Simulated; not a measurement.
One composition, many first guesses: [Zn(OH)2]+. Multiplicity 2 throughout.

Start A:

```xyz
5

Zn    -0.0076     0.1866     0.0268
O      1.2419    -0.1387    -1.0903
H      1.7701     0.5381    -1.5089
O     -1.2145    -0.5371     0.9934
H     -1.7899    -0.0490     1.5790
```
Charge +1, spin multiplicity 2.

Method: PBE0/def2-TZVP, unrestricted.

|  | start | first stationary point | final structure | point group | ΔE (kcal/mol) |
|---|---|---|---|---|---|
| A | reference geometry (rough parent molecule geometry) | minimum | same bonds, bent, 172° | C2v | 0.0 |
| B | ligands placed rigidly round Zn1: bent 150 | minimum | same bonds, bent, 172° | C2v | 0.0 |
| C | ligands placed rigidly round Zn1: bent 120 | minimum | same bonds, bent, 172° | C2v | 0.0 |
| D | ligands placed rigidly round Zn1: bent 90 | minimum | same bonds, bent, 172° | C2v | 0.0 |
| E | ligands placed rigidly round Zn1: linear | minimum | same bonds, bent, 172° | C2v | 0.0 |

ΔE is the electronic energy of the final structure above the lowest one found. Bonds are judged by distance (1.2 times the sum of covalent radii, 1.32 for bridging hydrogen, 1.5 where pieces are held stiffly; atoms across a flat four-ring of two O, N, S or halogen bridges, and doubly bridged s-block atoms, are not joined). These are local relaxations, not a global search.
The multiplicity was held at 2; other spin states were not compared, and one may lie lower.
